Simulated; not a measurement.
Reactions of C$_{2}$H$_{6}$FNSi (`CC1N[SiH]1F`).

Isolated molecules relaxed with PBE0-D4/def2-TZVP; ΔE leaves out vibrations. CBS: MP2 limit from def2 TZ/QZ plus the TZ coupled-cluster correction, frozen cores. This one scheme is used for every species, atoms too. DFT in def2-TZVPP. Open shells (•) are unrestricted, without spin–orbit coupling. Spin–orbit coupling would lower the free atoms: a little for C, F, Si. Each species was taken in one conformer, which may not be the lowest. Close contacts that the SMILES don't draw, and that count in the energies: Si···N 2.29 Å in `FC1NC[SiH2]1`.

```csv
reaction,CCSD(T)/CBS(def2) (kJ/mol)
`C[C@@H]1N[Si@@H]1F` → 2 C• + F• + 6 H• + N• + Si•,?
`C[C@@H]1N[Si@@H]1F` → `[CH2]` (triplet) + `F[SiH]1CN1`,446
`C[C@@H]1N[Si@@H]1F` → `CN(C)[Si]F`,-44
`C[C@@H]1N[Si@@H]1F` + CH₄ → `C[C@H]1N[Si@H]1C` + H–F,136
`C[C@@H]1N[Si@@H]1F` → `C[Si]1(F)CN1`,-43
`C[C@@H]1N[Si@@H]1F` → `FC1NC[SiH2]1`,220
`C[C@@H]1N[Si@@H]1F` + `[OH][Al]([Cl])[Cl]` → `C[O][Al]([Cl])[Cl]` + `F[SiH]1CN1`,?
`C[C@@H]1N[Si@@H]1F` + H₂ → `CC1N[SiH2]1` + H–F,118
`C[C@@H]1N[Si@@H]1F` + `CO[SiH](N)Cl` → `CN[SiH](Cl)OC` + `F[SiH]1CN1`,?
`C[C@@H]1N[Si@@H]1F` → `C[SiH2]/N=C/F`,69
```

(1) Fill in the missing values. (Best estimate.)

Largest T1 diagnostic: 0.013, for `CN(C)[Si]F`.

Results:

(1) Computed: `C[C@@H]1N[Si@@H]1F` → 2 C• + F• + 6 H• + N• + Si•: +4191.5 kJ/mol; `C[C@@H]1N[Si@@H]1F` + `[OH][Al]([Cl])[Cl]` → `C[O][Al]([Cl])[Cl]` + `F[SiH]1CN1`: +71.2 kJ/mol; `C[C@@H]1N[Si@@H]1F` + `CO[SiH](N)Cl` → `CN[SiH](Cl)OC` + `F[SiH]1CN1`: +48.9 kJ/mol.

Wall-clock times of runs on species here (2 to 14 atoms): PBE0-D4/def2-TZVPP single point (16 runs), 0.05 to 4.2 s each on 2 to 4 threads, plus one NVIDIA H100 GPU for one of the runs; PBE0-D4/def2-TZVP vibrational analysis (12 runs), 0.15 s to 3.3 min each on 2 to 4 threads. They ran on various AMD EPYC, Arm Neoverse and Intel Xeon processors (where recorded). Some hosts and some GPUs were shared, and the program was a development build.
